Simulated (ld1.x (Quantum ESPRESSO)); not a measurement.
## u(r) = r·R(r): atom against pseudo-atom (At (Z = 85))

Columns: radius, all-electron u(r) and pseudo u(r) of the 5d shell (level -39.62 eV) of astatine in the configuration [Xe] 4f14 5d10 6s2 6p5; PBE, scalar-relativistic, TM semilocal scheme, ld1.x (Quantum ESPRESSO) 7.5.

```csv
r (bohr),all-electron,pseudo
0.115,0.3536,0.0075
0.230,-0.3624,0.0568
0.345,-0.5335,0.1756
0.460,-0.1341,0.3663
0.575,0.3707,0.6015
0.690,0.7590,0.8299
0.805,0.9851,0.9976
0.920,1.0737,1.0744
1.035,1.0669,1.0669
1.150,1.0024,1.0024
1.265,0.9084,0.9084
1.380,0.8031,0.8031
1.495,0.6978,0.6978
1.610,0.5988,0.5988
1.725,0.5092,0.5092
1.840,0.4300,0.4300
1.955,0.3612,0.3612
2.070,0.3021,0.3021
2.185,0.2519,0.2519
2.300,0.2094,0.2094
2.415,0.1737,0.1737
2.530,0.1439,0.1439
2.645,0.1190,0.1190
2.760,0.0983,0.0983
2.875,0.0811,0.0811
2.990,0.0668,0.0668
```

**Question.** How many radial nodes do the two functions have?

**Answer.** The all-electron 5d function has n − l − 1 = 2; the pseudo-wave has 0, since the states of the same l below it are removed with the core.

**Question.** At about which radius was the pseudo-wave matched?

**Answer.** 1.10 bohr, where the columns begin to agree (steps of 0.12 bohr).

**Question.** Is the pseudo-wave norm-conserving?

**Answer.** Yes: the TM semilocal scheme keeps the norm inside the radius equal to the all-electron one, which fixes the energy derivative of the logarithmic derivative at the level.

The calculation behind this needed 1.6 s on one thread (processor not recorded).
